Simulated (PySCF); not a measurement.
C3H2F4, SMILES F/C=C/C(F)(F)F. Atoms are numbered in the order given.

```xyz
9

F      0.1623    -2.8470     0.0000
C     -0.2848    -1.5973     0.0000
C      0.5396    -0.5531     0.0000
C      0.0326     0.8506     0.0000
F      0.4654     1.5257    -1.0798
F      0.4654     1.5257     1.0798
F     -1.3121     0.9077     0.0000
H     -1.3759    -1.5277     0.0000
H      1.6237    -0.6832     0.0000
```

Coordinates come from a B3LYP-D3(BJ)/def2-SVP optimisation.

Two levels are set side by side: PBE/pcSseg-1 (PySCF) and HF/pcSseg-1 (PySCF). GIAO shifts against CFCl3 (¹⁹F), TMS (¹H), TMS (¹³C) at the same level; non-relativistic, no solvent, atoms listed together averaged. Differences are taken from unrounded values.

```csv
quantity,PBE
δ(¹⁹F) of F1 (ppm),-124.9
δ(¹³C) of C2 (ppm),168.2
δ(¹³C) of C3 (ppm),110.9
δ(¹³C) of C4 (ppm),137.9
δ(¹H) of H8 (ppm),7.61
δ(¹H) of H9 (ppm),5.77
```

Question: These are the PBE values. What does HF give? (Estimate from the structure and the level; the computed values follow.)

Answer: 
```tsv
quantity	HF	PBE minus HF
δ(¹⁹F) of F1 (ppm)	-101.6	-23.3
δ(¹³C) of C2 (ppm)	168.0	0.2
δ(¹³C) of C3 (ppm)	112.3	-1.5
δ(¹³C) of C4 (ppm)	114.9	23.0
δ(¹H) of H8 (ppm)	7.77	-0.16
δ(¹H) of H9 (ppm)	6.18	-0.42
```

Rough cost on one machine, each run with all the roots and properties that it gave: HF against PBE within a factor of 2.
